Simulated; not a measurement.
Reactions of Cl2H2NNbS (`[NH2][Nb](=[S])([Cl])[Cl]`).

Isolated molecules relaxed with PBE0-D4/def2-TZVP; ΔE leaves out vibrations. CCSD(T)/CBS is the MP2 limit (def2-TZVPP, def2-QZVPP) plus CCSD(T) − MP2 in def2-TZVPP, frozen cores. This one scheme is used for every species. Functionals use def2-TZVPP. Elements past krypton have def2 core potentials. For Nb outer-core shells are correlated without core-valence functions, which leaves a few kJ/mol of doubt a bond. Each species was taken in one conformer, which may not be the lowest.

```
                                                               reaction  CCSD(T)/CBS(def2) (kJ/mol)
   `[NH2][Nb](=[S])([Cl])[Cl]` + H₂O → `[OH][Nb](=[S])([Cl])[Cl]` + NH₃                         -32
   `[NH2][Nb](=[S])([Cl])[Cl]` + H–F → `[NH2][Nb]([F])(=[S])[Cl]` + HCl                           ?
`[NH2][Nb](=[S])([Cl])[Cl]` + CH₃OH → `C[O][Nb]([NH2])(=[S])[Cl]` + HCl                          13
   `[NH2][Nb](=[S])([Cl])[Cl]` + HCl → `[S]=[Nb]([Cl])([Cl])[Cl]` + NH₃                         -52
```

Question: Fill in the missing values. (Estimate.)

Answer: Computed: `[NH2][Nb](=[S])([Cl])[Cl]` + H–F → `[NH2][Nb]([F])(=[S])[Cl]` + HCl: +7.0 kJ/mol.

Largest T1 diagnostic: 0.023, for `[NH2][Nb]([F])(=[S])[Cl]`.

Wall times of runs on species here: PBE0-D4/def2-TZVP vibrational analysis (10 runs), 0.8 s to 2.2 min each. They ran on 2 to 4 threads of various AMD EPYC and Arm Neoverse processors (where recorded), plus one NVIDIA H100 GPU for one of the runs. Some shared hosts and GPUs; development build.
